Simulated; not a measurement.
Species: Ag. Configuration: [Kr] 4d10 5s1. Calculated with a radial shooting solver on a logarithmic mesh with Libxc functionals: scalar-relativistic Kohn-Sham, PBE, spin-polarised, spherical densities, finite nucleus; open shells are filled with parallel spins first (spin-orbit coupling, left out, can overturn this in heavy ions); Fermi nuclear charge, rms radius 4.5454 fm.

Normalised radial functions P(r) = r R(r), r in bohr:

r	4s down	5s down
0.00315	0.1227	0.0314
0.004304	0.1549	0.0397
0.005833	0.1901	0.0487
0.007969	0.2268	0.0581
0.01089	0.2572	0.0659
0.01475	0.2695	0.0691
0.02016	0.2474	0.0634
0.02754	0.1697	0.0434
0.03732	0.0274	0.0069
0.05099	-0.1755	-0.0452
0.06965	-0.3730	-0.0957
0.0944	-0.4419	-0.1128
0.129	-0.2565	-0.0641
0.1748	0.1739	0.0471
0.2388	0.6080	0.1562
0.3262	0.5948	0.1434
0.4421	-0.0238	-0.0274
0.604	-0.8632	-0.2308
0.8251	-1.2261	-0.2384
1.118	-0.9382	0.0101
1.528	-0.4310	0.3570
2.087	-0.1176	0.5816
2.829	-0.0185	0.6004
3.864	-0.0013	0.4566
5.237	0.0000	0.2572
7.155	0.0000	0.0992
9.775	0.0000	0.0249
13.25	0.0000	0.0039
18.1	0.0000	0.0003

4s down: eigenvalue -95.008 eV, 3 radial nodes at r = 0.0391, 0.157, 0.438 bohr, <r> = 0.912 bohr, 90 % of the charge inside 1.32 bohr. 5s down (empty): eigenvalue -3.957 eV, 4 radial nodes at r = 0.0391, 0.156, 0.425, 1.11 bohr, <r> = 3.15 bohr, 90 % of the charge inside 4.83 bohr.

Timing: the calculation behind this needed 3.6 s (wall time) on one thread (processor not recorded).
